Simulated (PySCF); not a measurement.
# Gas-phase XPS of Cu(py)(SiH3), computed

Cu(py)(SiH3), C5H8CuNSi (singlet state).
Geometry (PBE0-D3(BJ)/def2-SVP, Å), atoms numbered from 1 in this order:
```xyz
16
C5H8CuNSi angstrom
Cu     0.0221    0.0044   -1.7591
N      0.0122   -0.0126    0.2136
C     -1.0982    0.3164    0.8867
C     -1.1571    0.3177    2.2752
C     -0.0178   -0.0363    2.9939
C      1.1365   -0.3782    2.2940
C      1.1076   -0.3533    0.9046
H     -1.9686    0.5885    0.2838
H     -2.0843    0.5939    2.7791
H     -0.0297   -0.0455    4.0863
H      2.0535   -0.6626    2.8130
H      1.9912   -0.6147    0.3164
Si     0.0050    0.0492   -4.0264
H      1.3085    0.4603   -4.6692
H     -0.9980    1.0043   -4.6298
H     -0.3172   -1.2656   -4.6957
```

Method: delta-SCF UKS SCAN, pcX-2 on the ionised atom (unc-x2c-TZVPall on a metal), pcseg-1 elsewhere, spin-free X2C in PySCF. These are vertical core ionisation energies against the vacuum level, from separate self-consistent calculations with and without the core hole.

What binding energy does each computed site have?

```
atom(s)                   environment     level  binding energy (eV)  2p1/2 (eV)  count
   Si13  silicon bonded to Cu and 3 H     Si 1s              1844.30           –      1
    Cu1     copper bonded to N and Si  Cu 2p3/2               937.28      957.94      1
  C3/C7   carbon bonded to C, N and H      C 1s               291.96           –      2
   Si13  silicon bonded to Cu and 3 H  Si 2p3/2               104.53      105.15      1
```

Which photon energy gives electrons from C 1s of C3/C7 a kinetic energy of 200 eV, and what is their de Broglie wavelength?

hν = 291.96 + 200 = 491.96 eV, recoil neglected; λ = 12.264 Å/√(E/eV) = 0.87 Å.

What is the longest wavelength that can ionise C 1s of C3/C7 vertically?

λ = hc/E = 12398.42 eV Å / 291.96 eV = 42.466 Å.

One atom of each set of topologically equivalent atoms was ionised and stands for the set; in this conformer not all members are related by symmetry, and their own values weren't computed. The list is incomplete; no value stands for C 1s of C4, C5, C6 (hole states with ⟨S²⟩ of 1 or more are left out). Spin contamination (⟨S²⟩ against 0.75 for a pure doublet) is marked for C 1s of C3/C7 (0.94), which makes this value less certain. 2p3/2 and 2p1/2 are the ΔSCF energy of one spin-free 2p hole plus the eigenvalues of a spin–orbit and ligand-field matrix of the shell. 2p1/2 minus 2p3/2 (ligand field included): Cu 20.66 eV, Si 0.62 eV. Satellites of the metal's 2p lines aren't described. No level of nitrogen is listed. Isolated species at its PBE0-D3(BJ)/def2-SVP geometry, gas phase. Metal 2p energies of this one-determinant scheme are less reliable than its 1s energies.

Time: 3.9 min; peak memory 0.91 GiB. Hardware: Arm Neoverse V1, one thread (shared host).
